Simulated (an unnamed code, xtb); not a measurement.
Two structures of ClH2OSiSn

We compare a, `[SiH2][O][Sn][Cl]`, a doublet, with b, a doublet given by its coordinates. Both are isolated molecules in the gas phase, relaxed with PBE0-D3(BJ)/def2-SVP; the shapes shown needn't be the lowest conformers.

a (Å):

```xyz
6

Cl   -0.2396    2.6725   -1.6442
O    -1.7332    0.4829    0.2826
Si   -0.7846    0.8677    1.5928
Sn   -1.9794    1.0153   -1.6252
H    -1.0503   -0.1260    2.6849
H     0.6756    0.8584    1.2452
```

b (Å):

```tsv
atom	x (Å)	y (Å)	z (Å)
Cl	-1.2722	-0.6273	2.6278
O	-1.4801	0.4831	-0.5272
Si	-0.3297	1.5959	-0.2085
Sn	-2.6404	0.7641	1.2191
H	1.0079	1.1189	0.2379
H	-0.2541	2.7548	-1.1439
```

Close contacts (Å): Cl1–Sn4 2.41, O2–Si3 1.63, O2–Sn4 2.12, Si3–Sn4 2.84, Si3–H5 1.49, Si3–H6 1.49.

Energies in hartree; the thermal terms are from PBE0-D3(BJ)/def2-SVP harmonic frequencies (ideal gas, rigid rotor, one conformer each, 298.15 K, 1 atm) and include the zero-point energy:

```
                               a            b
E, CCSD(T)/def2-SVP  −1038.126285  −1038.116433
    E, MP2/def2-SVP  −1038.074131  −1038.063614
  E, MP2/def2-TZVPP  −1038.791682  −1038.785356
  zero-point energy      0.020375      0.020648
       H(298 K) − E      0.027922      0.028043
       G(298 K) − E     −0.013864     −0.012857
```

Question: Correct the CCSD(T) difference for the basis set by the MP2 change, then work out ΔE, ΔE₀, ΔH and ΔG for a → b in kJ/mol (1 Eh = 2625.50 kJ/mol) and the equilibrium ratio [b]/[a].

Answer: 1. Differences b − a: CCSD(T) +0.009852, MP2 in the small set +0.010517, MP2 in the large set +0.006326 Eh.
2. ΔE = +0.009852 + (+0.006326 − (+0.010517)) = +0.005661 Eh = +14.86 kJ/mol.
3. ΔE₀ = ΔE + ΔZPE = +0.005661 + (+0.000273) Eh = +15.58 kJ/mol.
4. ΔH = ΔE + (+0.000121) Eh = +15.18 kJ/mol.
5. ΔG = ΔE + (+0.001007) Eh = +17.51 kJ/mol, so ΔS = (ΔH − ΔG)/T = −7.8 J/(mol K).
6. kT = 0.9442 mEh, so K = [b]/[a] = exp(−ΔG/kT) = exp(−7.06) ≈ 8.6 × 10^−4.

Structure a is favoured at this temperature. An error of 4 kJ/mol in ΔG would change K by a factor of 5. Mirror images and further conformers aren't counted.

Other levels gave ΔE = +13.2 (PBE0-D3(BJ)/def2-SVP); +52.3 (HF/def2-SVP); +27.6 (MP2/def2-SVP); +25.9 (CCSD(T)/def2-SVP) kJ/mol. Open shells are spin-unrestricted. The correlated steps freeze 15 core orbitals; the filled d shell of Sn is correlated, in a basis made for valence electrons. Atoms past krypton carry core potentials in the def2 sets, without spin–orbit terms. Programs: unnamed code.

Hardware: 2 threads of Intel Xeon Platinum 8259CL (Skylake/Cascade Lake). The unnamed code was a development build.
